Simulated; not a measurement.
Q: Coherent X-ray form factor from a spherical all-electron density. All-electron calculation, Dirac Kohn-Sham, exchange-only PBE, spin-unpolarised, spherical densities, finite nucleus; Fermi nuclear charge, rms radius of each element as measured or else 0.836 A^(1/3) + 0.57 fm. Program: a radial shooting solver on a logarithmic mesh with Libxc functionals.

sin(theta)/lambda (1/angstrom),f0 (electrons)
0.05,95.186
0.1,92.866
0.15,89.360
0.2,85.093
0.25,80.488
0.3,75.880
0.4,67.439
0.5,60.429
0.6,54.693
0.8,45.849
1,39.271
1.25,32.993
1.5,27.970
2,20.403

The species is in the configuration that NIST lists as its ground one. Which atom or ion scatters so?

A: The fermium ion Fm4+, [Rn] 5f10. Extrapolating in s^2 from the first two rows gives f0(0) = 96.0, near the electron count 96; among species with that count, the fall with angle is slower the higher Z, and the table is that of Z = 100; from so few rows the species is fixed only to a neighbour or two.

Run time: the calculation behind this needed 0.21 s on one thread (processor not recorded).
